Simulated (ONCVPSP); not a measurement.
**Configuration tests for U (Z = 92) (ONCV)**

```json
{
  "Element": "uranium (U)",
  "Generator": "ONCVPSP 4.0.1",
  "Type": "optimised norm-conserving Vanderbilt (ONCV)",
  "Functional": "LDA (Perdew-Zunger)",
  "Relativity": "fully relativistic",
  "Frozen core": "[Xe] 4f14 5d10",
  "Valence charge": "14",
  "Reference configuration": "5f3 6s2 6p6 6d1 7s1 (charge +1)",
  "Partial waves": "6s+7s: rc 2.40 bohr, ncon 4, nbas 7, qcut 4 1/bohr, 2 projectors; 6p: rc 3.10 bohr, ncon 4, nbas 8, qcut 3.8 1/bohr, 1 projector; 6d: rc 2.50 bohr, ncon 4, nbas 8, qcut 4 1/bohr, 1 projector; 5f: rc 1.60 bohr, ncon 4, nbas 9, qcut 11.1 1/bohr, 2 projectors, debl 3.2 Ha",
  "Local potential": "polynomial inside 1.35 bohr (lpopt 3, dvloc0 0 Ha)",
  "Core correction": "Teter function, fcfact 3, rcfact 1.3"
}
```

Open shells are filled in proportion to 2j + 1.

Energies are relative to the spin-unpolarised reference configuration 5f3 6s2 6p6 6d1 7s1; without spin polarisation the order of configurations can differ from experiment.

```
valence configuration  charge  ΔE all-electron (eV)  error AE − PS (meV)
  5f3 6s2 6p6 6d1 7s2       0                -6.936                 -0.8
  5f3 6s2 6p6 6d0 7s0      +3                30.682                 +3.8
  5f2 6s2 6p6 6d0 7s0      +4                63.324                 +460
```

Q: What are ΔE and the potential's error for 5f3 6s2 6p6 6d1 7s0?

A: ΔE = 12.343 eV all-electron; the error (AE − PS) is +0.1 meV.

Note: ghosts flagged at negative energy: s at -13.4 eV, p3/2 at -13.4 eV; no localised positive-energy state flagged. A true bound ghost makes a file unfit for plane-wave use.

Cost: the ONCVPSP run behind this took 8.9 s of wall time on one thread (processor not recorded).
